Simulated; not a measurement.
Ionisation ladder of bromine, from Br I to Br XXII. Each ion is in the ground configuration listed by NIST, and IE = E(next ion) - E(this ion). Method: scalar-relativistic Kohn-Sham, PBE, spin-unpolarised, spherical densities, point nucleus; computed with a radial shooting solver on a logarithmic mesh with Libxc functionals.

species       configuration  E (hartree)  IE, Delta-SCF (eV)  -e(HOMO) (eV)  HOMO  IE, NIST (eV)       kind  error (eV)
Br I      [Ar] 3d10 4s2 4p5  -2606.41276              12.554          7.860    4p         11.814       exp.      +0.740
Br II     [Ar] 3d10 4s2 4p4  -2605.95140              22.761         17.471    4p         21.591       exp.      +1.170
Br III    [Ar] 3d10 4s2 4p3  -2605.11497              33.983         28.226    4p          34.87       exp.      -0.888
Br IV     [Ar] 3d10 4s2 4p2  -2603.86612              46.025         39.887    4p          47.78       exp.      -1.757
Br V      [Ar] 3d10 4s2 4p1  -2602.17473              58.737         52.289    4p          59.60       exp.      -0.858
Br VI         [Ar] 3d10 4s2  -2600.01618              88.490         81.037    4s          87.39       exp.      +1.100
Br VII        [Ar] 3d10 4s1  -2596.76423              103.78         96.052    4s          103.0  semi-emp.        +0.8
Br VIII           [Ar] 3d10  -2592.95021              193.04         175.92    3d          192.6       exp.        +0.4
Br IX              [Ar] 3d9  -2585.85626              228.62         210.54    3d            224     theory        +4.6
Br X               [Ar] 3d8  -2577.45453              266.10         247.09    3d            261     theory        +5.1
Br XI              [Ar] 3d7  -2567.67560              305.39         285.49    3d            301     theory        +4.4
Br XII             [Ar] 3d6  -2556.45269              346.44         325.68    3d            338     theory        +8.4
Br XIII            [Ar] 3d5  -2543.72114              389.20         367.60    3d            393     theory        -3.8
Br XIV             [Ar] 3d4  -2529.41821              433.62         411.20    3d            436     theory        -2.4
Br XV              [Ar] 3d3  -2513.48284              479.66         456.44    3d            481     theory        -1.3
Br XVI             [Ar] 3d2  -2495.85557              527.28         503.29    3d            530     theory        -2.7
Br XVII            [Ar] 3d1  -2476.47849              576.42         551.68    3d            577     theory        -0.6
Br XVIII               [Ar]  -2455.29533              720.97         697.84    3p            716  semi-emp.        +4.7
Br XIX         [Ne] 3s2 3p5  -2428.80020              768.06         744.55    3p            761  semi-emp.        +7.1
Br XX          [Ne] 3s2 3p4  -2400.57450              815.86         792.01    3p            810  semi-emp.        +6.1
Br XXI         [Ne] 3s2 3p3  -2370.59208              864.31         840.14    3p            870  semi-emp.        -5.7
Br XXII        [Ne] 3s2 3p2  -2338.82940              913.29         888.88    3p            921  semi-emp.        -7.5

Reference values: NIST Atomic Spectra Database (exp. = measured, semi-emp. = semi-empirical, theory = theoretical value adopted there). Errors are taken from the NIST values before rounding. The ionisation energy per charge of the ion left behind rises most, in proportion, at Br VIII ([Ar] 3d10), from 14.826 to 24.130 eV. Against the entries that are not theoretical the mean signed error is +0.5 % and the largest +6.3 %. Spin polarisation and multiplet splitting are left out, so open shells lie too high by an amount that depends on their filling.

Beside tabulated values, note that spin-unpolarised runs miss the spin-polarisation part of the exchange energy of open shells.

Timing: 23 timed runs behind this took 0.06 to 3.9 s of wall time each (median 0.08 s), on one thread (processor not recorded).
